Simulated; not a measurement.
`C=CC(=O)OCCCC` + H₂ → `C=CC(=O)OC` + `CCC`  (hydrogenolysis of a C–C bond)

Calculated with an electronic-structure code (gas phase, PBE0-D4/def2-TZVP geometries, no zero-point term in ΔE). CBS: MP2 limit from def2 TZ/QZ plus the TZ coupled-cluster correction, frozen cores. This one scheme is used for every species. Functionals use def2-TZVPP. Each species was taken in one conformer, which may not be the lowest.

`C=CC(=O)OCCCC`:

```xyz
21

C    -0.426    1.495    3.694
C     0.007    1.485    2.441
C     0.368    0.211    1.780
O     0.314   -0.878    2.290
O     0.772    0.435    0.523
C     1.136   -0.719   -0.246
C    -0.071   -1.380   -0.878
C    -0.913   -0.461   -1.754
C    -0.169    0.112   -2.949
H    -0.694    2.418    4.194
H    -0.518    0.566    4.245
H     0.114    2.390    1.855
H     1.827   -0.338   -0.999
H     1.662   -1.423    0.400
H     0.300   -2.222   -1.473
H    -0.688   -1.808   -0.083
H    -1.782   -1.026   -2.105
H    -1.309    0.356   -1.144
H     0.260   -0.683   -3.567
H     0.647    0.771   -2.643
H    -0.837    0.699   -3.583
```

H₂:

Cartesian coordinates in Å:
```
H -0.077 0.319 0.178
H 0.077 -0.319 -0.178
```

`C=CC(=O)OC`:

Cartesian coordinates in Å:
```
C 2.053 -1.411 0.011
C 0.763 -1.198 0.227
C 0.158 0.117 -0.073
O 0.737 1.073 -0.518
O -1.151 0.113 0.218
C -1.829 1.338 -0.036
H 2.675 -0.619 -0.390
H 2.513 -2.368 0.224
H 0.105 -1.962 0.625
H -1.760 1.603 -1.092
H -2.866 1.169 0.248
H -1.398 2.146 0.556
```

`CCC`:

```xyz
11

C     0.455   -0.198   -1.185
C    -0.366    0.483   -0.103
C    -0.184   -0.159    1.262
H     0.178   -1.252   -1.284
H     1.523   -0.161   -0.950
H     0.312    0.276   -2.159
H    -0.092    1.542   -0.049
H    -1.426    0.459   -0.380
H    -0.781    0.343    2.027
H     0.863   -0.120    1.578
H    -0.482   -1.212    1.244
```

CCSD(T)/CBS gives -48.3 kJ/mol.

**Question.** Another level gave -61.3 kJ/mol. Which?
A. CCSD(T)/def2-TZVPP
B. MP2/def2-TZVPP
C. r2SCANh/def2-TZVPP
D. PBE0/def2-TZVPP

**Answer.** D. PBE0 -61.3, CCSD(T)/def2-TZVPP -48.7, r2SCANh -55.2, MP2/def2-TZVPP -44.7 kJ/mol.

Largest T1 diagnostic among the species: 0.015.

The D4 term adds +15.8 kJ/mol with B3LYP and +9.5 kJ/mol with PBE0; it sums over pairs of atoms, weighted by their polarisabilities, and B3LYP, whose exchange is more repulsive, gets the larger term. Leaving LDA and LC-ωPBE aside and taking each functional with its dispersion term where it has one, the values, not all of them listed here, spread over 16.6 kJ/mol, from B2PLYP to revPBE-D4. LDA lies +17.4 kJ/mol from PBE without D4.

B3LYP here is the variant with VWN-RPA as its local correlation; programs differ in this.

CCSD(T)/CBS has its own doubt, a few kJ/mol and more with outer-core shells, so smaller differences from it don't rank the levels.

Wall-clock times of runs on species here (2 to 21 atoms): revPBE-D4/def2-TZVPP single point (4 runs), 0.1 to 6.5 s each on 2 to 5 threads, plus one NVIDIA H100 GPU for one of the runs; PBE0-D4/def2-TZVPP single point (4 runs), 0.05 to 4.8 s each on 2 to 5 threads, plus one NVIDIA H100 GPU for one of the runs; PBE0-D4/def2-TZVP relaxation (4 runs), 0.15 to 37 s each on 2 to 5 threads, plus one NVIDIA H100 GPU for one of the runs; PBE0-D4/def2-TZVP vibrational analysis (3 runs), 0.15 s to 2.8 min each on 2 to 4 threads. They ran on AMD EPYC 7R13 or Arm Neoverse V2 (where recorded). Some hosts and some GPUs were shared, so the times are rough. The program was a development build.
